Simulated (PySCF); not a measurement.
# Simulated characterisation data

A single conformation, relativity neglected, one averaged value for each set of equivalent atoms, no solvent. Coordinates at the GFN2-xTB level; GIAO PBE0/pcSseg-1 shieldings; PySCF.

Chemical shifts δ = σref − σ; 1H (31.72 ppm) and 13C (186.93 ppm) vs TMS, all at this level. Where no couplings were computed, multiplicities follow the n + 1 count of equivalent neighbours, and m marks all less simple cases (inequivalent or close neighbours, rings, F or P nearby). Shifts are as computed. Against solution values, carbons near 30 ppm lie about +3 ppm off and those near 130 ppm about +5 ppm; carbons on Cl a further +6 ppm. Of 1211 compounds with measured shifts, 218 miss one by over three times the rms of a fit or turn the order of signals round; such compounds aren't used in these exercises. Carbons bonded to Cl come out too deshielded.

Compound 1 (C$_{5}$H$_{4}$Cl$_{4}$Si). 1H NMR (400 MHz, computed): δ 7.16 (d, 1H), 6.81 (d, 1H), 4.92 (s, 2H). 13C{1H} NMR (computed): δ 161.1 (C), 152.1 (C), 148.8 (CH), 147.8 (CH), 119.1 (C). Structure: `ClC(C1=CC=C(Cl)[SiH2]1)(Cl)Cl`.

Compound 2 (C$_{6}$H$_{13}$ClOSi). 1H NMR (400 MHz, computed): δ 6.31 (m, 1H), 6.20 (m, 1H), 4.97 (d, 1H), 3.57 (s, 3H), 3.27 (m, 1H), 2.01 (s, 3H), 1.31 (d, 3H). 13C{1H} NMR (computed): δ 147.8 (C), 139.1 (CH2), 77.5 (CH), 59.8 (CH3), 26.6 (CH3), 14.0 (CH3). Structure: SMILES C=C(C)[Si@@H](Cl)[C@H](C)OC.

Compound 3 (C$_{9}$H$_{9}$N). 1H NMR (400 MHz, computed): δ 9.01 (d, 2H), 7.24 (d, 2H), 6.91 (m, 1H), 5.63 (m, 1H), 5.63 (br s, 1H), 5.31 (br s, 1H), 4.82 (m, 1H). 13C{1H} NMR (computed): δ 158.1 (C), 156.0 (C), 155.5 (CH), 147.6 (CH), 129.8 (CH), 128.1 (CH2), 125.5 (CH2). Structure: `C=CC(=C)c1ccncc1`.

Cost: 3 timed runs behind this (PBE0/pcSseg-1 NMR shielding; inputs of 14 to 22 atoms) took 33 to 56 s of wall time each, on one thread of Arm Neoverse V2 (where recorded). Some hosts were shared with other jobs.
